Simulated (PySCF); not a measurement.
# Orbital picture of AtBr⁺

LDA at R = 2.509 Å; At cc-pVDZ-PP with ECP60, Br cc-pVDZ-PP with ECP10; scalar-relativistic core potentials (PySCF 2.14). State: ²Π (doublet), unpaired electrons π ↑. Only the outer orbitals are listed, counted within each symmetry, core potentials removing the inner ones.

```tsv
spin	orbital	occ.	ε (eV)	on At (%)	main shells (%)
α	7σ	1	-28.63	51	49 At s, 47 Br s
α	8σ	1	-26.23	50	50 Br s, 49 At s
α	9σ	1	-17.05	43	53 Br p, 41 At p
α	5π	1	-15.33	41	59 Br p, 40 At p
α	5π	1	-14.76	36	63 Br p, 36 At p
α	6π	1	-13.50	60	59 At p, 40 Br p
α	6π	1	-12.84	64	64 At p, 36 Br p
α	10σ	0	-11.11	59	56 At p, 41 Br p
α	11σ	0	-0.24	88	55 At s, 28 At d
α	7π	0	0.58	76	76 At d, 17 Br d
β	7σ	1	-28.37	50	47 Br s, 47 At s
β	8σ	1	-25.91	51	50 At s, 49 Br s
β	9σ	1	-16.87	43	54 Br p, 40 At p
β	5π	1	-14.83	37	62 Br p, 37 At p
β	5π	1	-14.61	35	64 Br p, 34 At p
β	6π	1	-12.65	65	65 At p, 35 Br p
β	6π	0	-12.89	63	63 At p, 37 Br p
β	10σ	0	-10.91	59	57 At p, 40 Br p
β	11σ	0	0.05	87	52 At s, 27 At d, 8 Br d
```

Question: Which are the highest filled and the lowest empty level, where do they sit, and how wide is the gap?

Answer: Highest filled β 6π at -12.65 eV (in %: 65 At p, 35 Br p); lowest empty β 6π at -12.89 eV (in %: 63 At p, 37 Br p); the gap at LDA is -0.24 eV. Both belong to one degenerate shell, split only by its one-sided filling, so this is no excitation gap.

```json
{"bond order (Mayer)": "1.51", "⟨S²⟩": "0.750", "charge on At (Mulliken, basis-dependent)": "0.73", "charge on At (Löwdin, basis-dependent)": "0.74", "dipole moment (positive dipole points towards Br; it is taken about the centre of mass and depends on that origin)": "0.03 D"}
```

These are scalar-relativistic numbers at best; spin–orbit coupling would shift them, the dissociation energy most. Counting both spins, an empty level lies below a filled one in this solution, because spin and occupation are held. The state was picked by a PBE0 search and need not be the measured ground state.
